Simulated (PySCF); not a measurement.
**Energy of Po⁻ (polonium, charge -1) between two integer charges**

The 6p beta orbital of [Xe] 4f14 5d10 6s2 6p5 is emptied in steps (occupation f), with all orbitals relaxed, ending at [Xe] 4f14 5d10 6s2 6p4. All numbers are calculated (PySCF 2.14, scalar relativity through the core potential, in aug-cc-pVTZ-PP with ECP60MDF (6s5p4d2f, 55 functions)). The exact energy is a straight line in f; departures are measured from the line between the end points of the same method.

```csv
f,LDA (eV),PBE (eV),PBE0 (eV),r2SCAN (eV),LC-wPBE (eV),BHandHLYP (eV),HSE06 (eV)
1,0.000,0.000,0.000,0.000,0.000,0.000,0.000
0.9,-0.256,-0.245,-0.168,-0.224,0.038,-0.098,-0.204
0.7,-0.607,-0.580,-0.396,-0.523,0.084,-0.236,-0.483
0.5,-0.734,-0.700,-0.477,-0.622,0.097,-0.289,-0.580
0.3,-0.625,-0.595,-0.405,-0.521,0.080,-0.249,-0.491
0.1,-0.271,-0.258,-0.175,-0.223,0.033,-0.110,-0.211
0,0.000,0.000,0.000,0.000,0.000,0.000,0.000
```

**Question.** For LDA, how does the orbital energy at f = 1 compare with the removal energy?

**Answer.** −ε = -0.605 eV against a total-energy difference of 2.211 eV. By Janak's theorem ε = ∂E/∂f, so the gap between them reflects the curvature. Along the path −ε is -0.085 (f = 0.9), 1.006 (f = 0.7), 2.158 (f = 0.5), 3.362 (f = 0.3), 4.604 (f = 0.1) eV.

```csv
method,E(f=0) − E(f=1) (eV),−ε at f=1 (eV),−ε at f=0.5 (eV)
LDA,2.211,-0.605,2.158
PBE,1.949,-0.753,1.907
PBE0,1.891,0.041,1.867
r2SCAN,1.868,-0.613,1.877
LC-wPBE,1.801,2.233,1.788
BHandHLYP,1.831,0.760,1.792
HSE06,1.940,-0.316,1.915
```

At f = 1 the orbital energy is positive for LDA, PBE, r2SCAN, HSE06: only the finite basis holds the electron.

Cost: 7 timed runs behind this took 4.1 to 16 s of wall time each (median 7.3 s), on one thread of Arm Neoverse V2. The hosts were shared with other jobs, which can slow a run.
